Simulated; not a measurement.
`CC[CH2][SbH2]` + `CC=O` → `CCCC(C)=O` + `[SbH3]`  (formal exchange of groups at a C–Sb bond)

Isolated molecules relaxed with PBE0-D4/def2-TZVP; ΔE leaves out vibrations. CCSD(T)/CBS adds triple-zeta CCSD(T) − MP2 to the extrapolated MP2 energy (def2 sets, frozen cores). This one scheme is used for every species. Functionals use def2-TZVPP. B3LYP here is the variant with VWN-RPA as its local correlation; programs differ in this. def2 core potentials past Kr. For Sb outer-core shells are correlated without core-valence functions, which leaves a few kJ/mol of doubt a bond. One conformer a species, not always the lowest.

| level | ΔE (kJ/mol) | difference from CCSD(T)/CBS |
| --- | --- | --- |
| PBE-D4 | -13.9 | -4.6 |
| r2SCAN-D4 | -18.5 | -9.2 |
| PBE0-D4 | -17.4 | -8.1 |
| B3LYP-D4 | -14.3 | -5.0 |
| ωB97X-V | -20.4 | -11.1 |
| ωB97M-V | -18.9 | -9.6 |
| B2PLYP | -11.3 | -2.0 |
| PBE | -12.2 | -2.9 |
| r2SCAN | -17.6 | -8.3 |
| PBE0 | -15.9 | -6.6 |
| B3LYP | -12.4 | -3.1 |
| HF/def2-TZVPP | -19.5 | -10.2 |
| MP2/def2-TZVPP | -7.6 | 1.7 |
| SCS-MP2/def2-TZVPP | -8.3 | 1.0 |
| CCSD/def2-TZVPP | -14.7 | -5.4 |
| CCSD(T)/def2-TZVPP | -13.7 | -4.4 |
| HF/def2-QZVPP | -18.8 | -9.5 |
| MP2/def2-QZVPP | -4.8 | 4.5 |
| SCS-MP2/def2-QZVPP | -5.7 | 3.6 |
| HF/CBS(def2) | -18.7 | -9.4 |
| MP2/CBS(def2) | -3.2 | 6.1 |
| CCSD/CBS(def2) | -10.3 | -1.0 |
| CCSD(T)/CBS | -9.3 | 0 |

Largest T1 diagnostic among the species: 0.014.

From PBE to PBE0 (25 % exact exchange), in def2-TZVPP and without D4, ΔE moves by −3.7 kJ/mol. In def2-TZVPP, CCSD(T) changes the Hartree–Fock value by +5.8 kJ/mol (the triples alone add +1.0 kJ/mol) and MP2 changes it by +11.9 kJ/mol.

CCSD(T)/CBS has its own doubt, a few kJ/mol and more with outer-core shells, so smaller differences from it don't rank the levels.

Wall-clock times of runs on species here (4 to 16 atoms): PBE-D4/def2-TZVPP single point (4 runs), 0.4 to 3.9 s each on 2 to 4 threads, plus one NVIDIA H100 GPU for one of the runs; B97M-V/def2-TZVPP single point (2 runs), 2.5 to 75 s each on 2 to 4 threads. They ran on various AMD EPYC, Arm Neoverse and Intel Xeon processors (where recorded). Some hosts and some GPUs were shared, so the times are rough. The program was a development build.
